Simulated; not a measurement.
The californium ion Cf3+, 95 electrons, occupied as [Rn] 5f9. Calculated with a radial shooting solver on a logarithmic mesh with Libxc functionals: scalar-relativistic Kohn-Sham, PBE, spin-unpolarised, spherical densities, finite nucleus; Fermi nuclear charge, rms radius 5.84 fm (estimated from 0.836 A^(1/3) + 0.57 fm).

Normalised radial functions P(r) = r R(r), r in bohr:

```
   r/bohr * 6s, o 6p (the largest magnitude, 0.977, reaches the edge; | marks zero, & curves that meet)
 0.001428                             o  *
 0.002217                             o  *
 0.003415                             |o  *
 0.005303                             |o  *
 0.008234                             | o*
  0.01278                             |* o
  0.01969                          *  |   o
  0.03058                       *     |    o
  0.04748                          *  | o
  0.07372                         o   |    *
   0.1136                       o     |      *
   0.1763                      *      |   o
   0.2738                     *       |       o
   0.4251                     o       |             *
   0.6547                   o         |   *
    1.017  *                          |               o
    1.579       *                     |                        o
    2.451                       *     |           o
    3.775                             * o
```

6s: eigenvalue -84.564 eV, 5 radial nodes at r = 0.0137, 0.0571, 0.147, 0.322, 0.688 bohr, <r> = 1.29 bohr, 90 % of the charge inside 1.83 bohr. 6p: eigenvalue -51.428 eV, 4 radial nodes at r = 0.0546, 0.155, 0.353, 0.786 bohr, <r> = 1.60 bohr, 90 % of the charge inside 2.30 bohr.

The calculation behind this took 0.23 s of wall time on one thread (processor not recorded).
